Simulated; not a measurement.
# Molecular dynamics of C$_{2}$H$_{8}$FNOSi

input.yaml

```yaml
crystal:
  periodic: [false, false, false]
  atoms:
    - { symbol: "N", position_ang: [-2.042415, -1.567953, 0.440615] }
    - { symbol: Si, position_ang: [-0.255816, -1.753282, 0.327509] }
    - { symbol: C, position_ang: [0.65917, -0.199076, -0.305827] }
    - { symbol: O, position_ang: [0.117304, 0.969583, 0.44738] }
    - { symbol: C, position_ang: [0.782327, 2.180183, -0.078388] }
    - { symbol: F, position_ang: [0.422451, 2.443479, -1.41783] }
    - { symbol: H, position_ang: [-2.372135, -1.239061, -0.518465] }
    - { symbol: H, position_ang: [-2.206037, -0.691866, 1.025938] }
    - { symbol: H, position_ang: [0.028454, -2.844845, -0.593977] }
    - { symbol: H, position_ang: [0.235461, -2.070296, 1.660426] }
    - { symbol: H, position_ang: [0.505768, -0.062714, -1.404704] }
    - { symbol: H, position_ang: [1.763828, -0.294405, -0.150011] }
    - { symbol: H, position_ang: [0.435114, 3.012796, 0.603487] }
    - { symbol: H, position_ang: [1.913726, 2.088258, -0.007353] }
basis:
  gaussian: { orbitals: STO-3G }
hamiltonian:
  xc: pbe
  dispersion: d4
md:
  timestep: 0.25
  n_steps: 300
  ensemble: nve
  temperature: 100.0
  initial_velocities: maxwell_boltzmann
  seed: 128643
scf:
  lower_state_search: "off"
```

Command:

```bash
$ dft run input.yaml --threads 1 --pin off --max-ram 2048MiB --backend cpu --events-out ev --progress --plain --runs-dir out
```

It starts from a relaxed structure.

Output, in part (step lines, the closing report, with atoms numbered from 0):

```
md step     0: t =     0.00 fs  T =   100.0 K  F+E_penalty+E_count = -16117.40867911 eV  E_kin = 0.155112 eV  conserved = -16117.25356711 eV  (14 SCF iters)
md step     1: t =     0.25 fs  T =    99.6 K  F+E_penalty+E_count = -16117.40808512 eV  E_kin = 0.154519 eV  conserved = -16117.25356564 eV  (13 SCF iters)
md step     2: t =     0.50 fs  T =    98.5 K  F+E_penalty+E_count = -16117.40633671 eV  E_kin = 0.152775 eV  conserved = -16117.25356131 eV  (13 SCF iters)
md step     3: t =     0.75 fs  T =    96.7 K  F+E_penalty+E_count = -16117.40350327 eV  E_kin = 0.149949 eV  conserved = -16117.25355434 eV  (13 SCF iters)
md step     4: t =     1.00 fs  T =    94.2 K  F+E_penalty+E_count = -16117.39969637 eV  E_kin = 0.146151 eV  conserved = -16117.25354521 eV  (13 SCF iters)
md step     5: t =     1.25 fs  T =    91.2 K  F+E_penalty+E_count = -16117.39506190 eV  E_kin = 0.141527 eV  conserved = -16117.25353455 eV  (13 SCF iters)
md step     6: t =     1.50 fs  T =    87.8 K  F+E_penalty+E_count = -16117.38977040 eV  E_kin = 0.136247 eV  conserved = -16117.25352305 eV  (13 SCF iters)
md step     7: t =     1.75 fs  T =    84.1 K  F+E_penalty+E_count = -16117.38400614 eV  E_kin = 0.130495 eV  conserved = -16117.25351136 eV  (13 SCF iters)
[... lines left out ...]
md step   297: t =    74.25 fs  T =    39.3 K  F+E_penalty+E_count = -16117.31443055 eV  E_kin = 0.060931 eV  conserved = -16117.25349911 eV  (13 SCF iters)
md step   298: t =    74.50 fs  T =    39.6 K  F+E_penalty+E_count = -16117.31498959 eV  E_kin = 0.061487 eV  conserved = -16117.25350227 eV  (13 SCF iters)
md step   299: t =    74.75 fs  T =    39.9 K  F+E_penalty+E_count = -16117.31542256 eV  E_kin = 0.061918 eV  conserved = -16117.25350429 eV  (13 SCF iters)
md step   300: t =    75.00 fs  T =    40.1 K  F+E_penalty+E_count = -16117.31569703 eV  E_kin = 0.062192 eV  conserved = -16117.25350473 eV  (13 SCF iters)
Total energy: -16117.31572325 eV, -592.3004281203 hartree
Atom 0 at    -2.033478    -1.659260     0.552420 Å, force     0.082911     0.050813    -0.172078 eV/Å
Atom 1 at    -0.251380    -1.725433     0.278802 Å, force    -0.915218     0.123355     0.420119 eV/Å
Atom 2 at     0.609595    -0.139955    -0.332000 Å, force     0.346942    -0.265069    -0.036996 eV/Å
Atom 3 at     0.046350     0.992397     0.439620 Å, force    -0.008039     0.037690    -0.064574 eV/Å
Atom 4 at     0.744450     2.185940    -0.057553 Å, force     0.032254     0.427590     0.401432 eV/Å
Atom 5 at     0.548234     2.405067    -1.433948 Å, force    -0.280089     0.125219    -0.082409 eV/Å
Atom 6 at    -2.465494    -1.269907    -0.335314 Å, force    -0.129078     0.001352    -0.173266 eV/Å
Atom 7 at    -2.266811    -0.885074     1.244045 Å, force     0.253268     0.032563     0.063946 eV/Å
Atom 8 at    -0.087483    -2.734033    -0.738492 Å, force     0.265694    -0.337172    -0.159195 eV/Å
Atom 9 at     0.263537    -2.096645     1.591017 Å, force     0.303789    -0.033004    -0.185738 eV/Å
Atom 10 at     0.513197     0.068522    -1.430687 Å, force    -0.122426    -0.281038     0.158474 eV/Å
Atom 11 at     1.711239    -0.238512    -0.135354 Å, force    -0.045587     0.066633    -0.048766 eV/Å
Atom 12 at     0.324383     3.009236     0.597242 Å, force     0.014549     0.175246    -0.285166 eV/Å
Atom 13 at     1.861354     2.125919     0.116882 Å, force     0.201030    -0.124178     0.164218 eV/Å
Dipole moment:     0.236526     0.233174    -0.095069 e Å
```

The steps, from the saved trajectory:

```tsv
time (fs)	T (K)	potential energy less start (eV)	conserved less start (meV/atom)
0	100	0.000	0.00
2.5	72	0.043	0.01
5	45	0.086	0.01
7.5	30	0.109	0.01
10	41	0.091	0.01
12.5	63	0.057	0.00
15	69	0.049	0.00
17.5	65	0.054	0.00
20	54	0.071	0.00
22.5	37	0.098	0.01
25	39	0.094	0.01
27.5	47	0.083	0.01
30	55	0.070	0.01
32.5	63	0.057	0.00
35	52	0.075	0.01
37.5	54	0.072	0.00
40	45	0.085	0.01
42.5	44	0.087	0.01
45	45	0.086	0.01
47.5	47	0.083	0.01
50	60	0.063	0.00
52.5	66	0.053	0.00
55	55	0.071	0.01
57.5	43	0.088	0.01
60	36	0.099	0.01
62.5	53	0.073	0.00
65	62	0.059	0.00
67.5	55	0.070	0.01
70	51	0.077	0.00
72.5	38	0.096	0.01
75	40	0.093	0.00
```

The run went to its last step. The conserved energy stayed within 0.0079 meV per atom of its start (net change 0.0044 meV per atom), so the integration is sound. Over the second half the temperature averaged 0.50 of the 100 K drawn at the start: a run that starts near a minimum puts about half its kinetic energy into the potential. A run of 0.075 ps of so small a system gives no equilibrium averages. Limits of this set-up: minimal basis.

The same pairs are bonded in the first frame and the last. Pairs count as bonded within 1.25 times the sum of covalent radii (0.12 Å more for H–H).

Last frame:

```xyz
14
Properties=species:S:1:pos:R:3
N -2.034 -1.659 0.552
Si -0.251 -1.725 0.279
C 0.610 -0.140 -0.332
O 0.046 0.992 0.440
C 0.744 2.186 -0.058
F 0.548 2.405 -1.434
H -2.466 -1.270 -0.335
H -2.267 -0.885 1.244
H -0.087 -2.734 -0.739
H 0.264 -2.097 1.591
H 0.513 0.069 -1.431
H 1.711 -0.238 -0.135
H 0.324 3.009 0.597
H 1.861 2.126 0.117
```

The run took 5.7 min on 1 thread of Intel(R) Xeon(R) 6975P-C (Granite Rapids), on a shared host, peak memory 0.1 GiB.
